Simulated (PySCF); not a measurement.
C3H9As, charge +1, doublet, at a GFN2-xTB geometry (a state made from the parent by changing its charge; the spin is typed, not shown lowest); PBE0/STO-3G run with PySCF.

Input for PySCF:
```python
from pyscf import gto, scf, dft

mol = gto.Mole()
mol.atom = '''
    C    -0.37747821    1.81482726   -0.15372646
    As   -0.05226054   -0.05411573    0.33937360
    C     1.78721248   -0.48046998   -0.18638596
    C    -1.24021117   -1.15881631   -0.76075002
    H    -0.18244450    1.90767660   -1.22543407
    H     0.28877282    2.47820117    0.39624212
    H    -1.41002249    2.09190232    0.05472927
    H     1.86953803   -0.29770573   -1.26111200
    H     2.01391013   -1.52495551    0.02356399
    H     2.49468098    0.15316669    0.34687288
    H    -1.02591539   -0.92532171   -1.80706447
    H    -1.05748557   -2.21693148   -0.57805978
    H    -2.28357480   -0.93345919   -0.54389215
'''
mol.basis = 'sto-3g'
mol.charge = 1
mol.spin = 1
mol.verbose = 4
mol.build()

mf = dft.UKS(mol)
mf.xc = 'pbe0'
mf.kernel()
```

### Question
Write the output that PySCF gives for this input, abridged.

### Answer

```
PySCF version 2.14.0

[INPUT] verbose = 4
[INPUT] num. atoms = 13
[INPUT] num. electrons = 59
[INPUT] charge = 1
[INPUT] spin (= nelec alpha-beta = 2S) = 1
[INPUT] symmetry False subgroup None
[INPUT] Mole.unit = angstrom
[INPUT] Symbol           X                Y                Z      unit          X                Y                Z       unit  Magmom
[INPUT]  1 C     -0.377478210000   1.814827260000  -0.153726460000 AA   -0.713330434891   3.429526484795  -0.290500907499 Bohr   0.0
[INPUT]  2 As    -0.052260540000  -0.054115730000   0.339373600000 AA   -0.098758107722  -0.102263908731   0.641323157908 Bohr   0.0
[INPUT]  3 C      1.787212480000  -0.480469980000  -0.186385960000 AA    3.377342113605  -0.907956673275  -0.352218417864 Bohr   0.0
[INPUT]  4 C     -1.240211170000  -1.158816310000  -0.760750020000 AA   -2.343659447926  -2.189845454579  -1.437609187057 Bohr   0.0
[INPUT]  5 H     -0.182444500000   1.907676600000  -1.225434070000 AA   -0.344770137933   3.604986308241  -2.315734776011 Bohr   0.0
[INPUT]  6 H      0.288772820000   2.478201170000   0.396242120000 AA    0.545701542018   4.683121492877   0.748789085817 Bohr   0.0
[INPUT]  7 H     -1.410022490000   2.091902320000   0.054729270000 AA   -2.664556335577   3.953122464142   0.103423331297 Bohr   0.0
[INPUT]  8 H      1.869538030000  -0.297705730000  -1.261112000000 AA    3.532914856159  -0.562582295414  -2.383156292402 Bohr   0.0
[INPUT]  9 H      2.013910130000  -1.524955510000   0.023563990000 AA    3.805738585187  -2.881748266046   0.044529487502 Bohr   0.0
[INPUT] 10 H      2.494680980000   0.153166690000   0.346872880000 AA    4.714263820362   0.289443095506   0.655494743239 Bohr   0.0
[INPUT] 11 H     -1.025915390000  -0.925321710000  -1.807064470000 AA   -1.938699114076  -1.748604609014  -3.414856937732 Bohr   0.0
[INPUT] 12 H     -1.057485570000  -2.216931480000  -0.578059780000 AA   -1.998358107980  -4.189393334127  -1.092374667826 Bohr   0.0
[INPUT] 13 H     -2.283574800000  -0.933459190000  -0.543892150000 AA   -4.315330956958  -1.763982217558  -1.027807204801 Bohr   0.0

nuclear repulsion = 289.029447587548
number of shells = 26
number of NR pGTOs = 126
number of NR cGTOs = 42
basis = sto-3g
ecp = {}

******** <class 'pyscf.dft.uks.UKS'> ********
method = UKS
initial guess = minao
damping factor = 0
level_shift factor = 0
DIIS = <class 'pyscf.scf.diis.CDIIS'>
diis_start_cycle = 1
diis_space = 8
diis_damp = 0
SCF conv_tol = 1e-09
SCF conv_tol_grad = None
SCF max_cycles = 50
direct_scf = True
direct_scf_tol = 1e-13
number electrons alpha = 30  beta = 29
XC library pyscf.dft.libxc version 7.1.2
    S. Lehtola, C. Steigemann, M. J. T. Oliveira, and M. A. L. Marques,  SoftwareX 7, 1–5 (2018)
XC functionals = pbe0
    C. Adamo and V. Barone,  J. Chem. Phys. 110, 6158 (1999)
    M. Ernzerhof and G. E. Scuseria,  J. Chem. Phys. 110, 5029 (1999)
radial grids:
    Treutler-Ahlrichs [JCP 102, 346 (1995); DOI:10.1063/1.469408] (M4) radial grids

becke partition: Becke, JCP 88, 2547 (1988); DOI:10.1063/1.454033
pruning grids: <function nwchem_prune>
grids dens level: 3
symmetrized grids: False
atomic radii adjust function: <function treutler_atomic_radii_adjust>
small_rho_cutoff = 0
Set gradient conv threshold to 3.16228e-05
tot grids = 151056
init E= -2325.82304319836

cycle= 1 E= -2328.31327101692  delta_E= -2.49  |g|= 0.246  |ddm|= 2.87
cycle= 2 E= -2328.35474012449  delta_E= -0.0415  |g|= 0.117  |ddm|= 0.675
cycle= 3 E= -2328.36828449233  delta_E= -0.0135  |g|= 0.024  |ddm|= 0.26
cycle= 4 E= -2328.36868779994  delta_E= -0.000403  |g|= 0.00775  |ddm|= 0.0431
cycle= 5 E= -2328.36873795769  delta_E= -5.02e-05  |g|= 0.000928  |ddm|= 0.0138
cycle= 6 E= -2328.36874015032  delta_E= -2.19e-06  |g|= 0.000218  |ddm|= 0.00417
cycle= 7 E= -2328.36874027047  delta_E= -1.2e-07  |g|= 3.64e-05  |ddm|= 0.00107
cycle= 8 E= -2328.36874027311  delta_E= -2.65e-09  |g|= 1.06e-05  |ddm|= 0.00013
cycle= 9 E= -2328.3687402733  delta_E= -1.91e-10  |g|= 2.09e-06  |ddm|= 3.48e-05
Extra cycle  E= -2328.3687402733  delta_E= -4.55e-13  |g|= 7.77e-07  |ddm|= 5.07e-06
converged SCF energy = -2328.3687402733  <S^2> = 0.75078983  2S+1 = 2.0007897
```
